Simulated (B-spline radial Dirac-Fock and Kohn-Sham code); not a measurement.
## Auger decay of the M1 hole in Db⁴⁺

System: Db⁴⁺, configuration [Rn] 5f14 6d1 (predicted ground configuration).

Input of the calculation (task.json; shells as n, l, electrons):

```json
{"items": [{
  "Z": 105,
  "q": 4,
  "cfg": [[1, 0, 2], [2, 0, 2], [2, 1, 6], [3, 0, 2], [3, 1, 6], [3, 2, 10], [4, 0, 2], [4, 1, 6], [4, 2, 10], [4, 3, 14], [5, 0, 2], [5, 1, 6], [5, 2, 10], [5, 3, 14], [6, 0, 2], [6, 1, 6], [6, 2, 1]],
  "A": 268,
  "rrms": 5.9599,
  "do": ["binding", "quiet", "decay"],
  "holes": ["K", "L1", "L2", "L3", "M1", "M2", "M3", "M4", "M5", "N1", "N2", "N3", "N4", "N5", "N6", "N7"]
}]}
```

Launch: `python xray_run.py task.json out`

Method: a relativistic independent-particle model: LDA orbitals of the hole state, radiative multipoles to third order, Auger rates from the Coulomb interaction with a continuum orbital, Dirac-Fock energies. Computed with a radial B-spline solver. Kinetic energies are configuration averages from the vacuum level; the two-hole energies are estimated from single-hole states.

```tsv
transition	kinetic energy (eV)	width (meV)	share (%)
M1-M3N2	17.41	1010	4.7
M1-M2O3	46.96	417	2.0
M1-M2O4	188.6	255	1.2
M1-M2O5	209.0	311	1.5
M1-M4N1	509.4	572	2.7
M1-M3N3	528.4	448	2.1
M1-M5N1	836.9	754	3.6
M1-M3N5	956.7	586	2.8
M1-M4N3	1238.9	280	1.3
M1-M3N6	1405.9	4220	19.9
M1-M3N7	1432.0	4910	23.1
M1-M5N3	1566.6	288	1.4
M1-M3O1	1608.7	228	1.1
M1-M4N5	1667.9	192	0.9
M1-M3O2	1704.3	251	1.2
M1-M5N4	1907.0	229	1.1
M1-M5N5	1996.8	293	1.4
M1-M4N6	2121.5	211	1.0
M1-M4N7	2143.7	214	1.0
M1-M3O6	2167.6	462	2.2
M1-M3O7	2171.3	522	2.5
M1-M5N6	2445.5	279	1.3
M1-M5N7	2472.8	383	1.8
M1-N1N5	4804.2	220	1.0
```

Coster-Kronig rates are the weakest part of this model and often come out 1.5 to 2.5 times too large. The listed channels hold 83 % of the non-radiative rate. Summed by principal shells, of 21.2 eV in all: MMN 72.2 %, MMO 16.5 %, MNN 6.5 %, MNO 2.3 %, MMP 1.9 %, MNP 0.2 %.
